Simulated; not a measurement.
Program: an electronic-structure code. Geometries: PBE0-D4/def2-TZVP. ΔE: electronic, gas phase. CCSD(T)/CBS adds triple-zeta CCSD(T) − MP2 to the extrapolated MP2 energy (def2 sets, frozen cores). One conformer a species, not always the lowest.

Consider the substitution at a C–B bond: `CNBC=S` + `C=C(O)O` → `C=C(O)OC=S` + `BNC`.

```csv
level,ΔE (kJ/mol)
HF/def2-TZVPP,44.2
MP2/def2-TZVPP,45.9
```

(1) What does CCSD(T)/CBS give? (Estimate.)

Largest T1 diagnostic among the species: 0.016.

Answers

(1) Computed: +50.5 kJ/mol. The listed levels differ from it by -6.3, -4.6 kJ/mol.

From PBE to PBE0 (25 % exact exchange), in def2-TZVPP and without D4, ΔE moves by +7.1 kJ/mol.

CCSD(T)/CBS has its own doubt, a few kJ/mol and more with outer-core shells, so smaller differences from it don't rank the levels.

Wall times of runs on species here: CCSD(T)/def2-TZVPP single point (4 runs), 10 s to 3.7 min each. They ran on 4 threads of Arm Neoverse V1 or Arm Neoverse V2 (where recorded). Some shared hosts; development build.
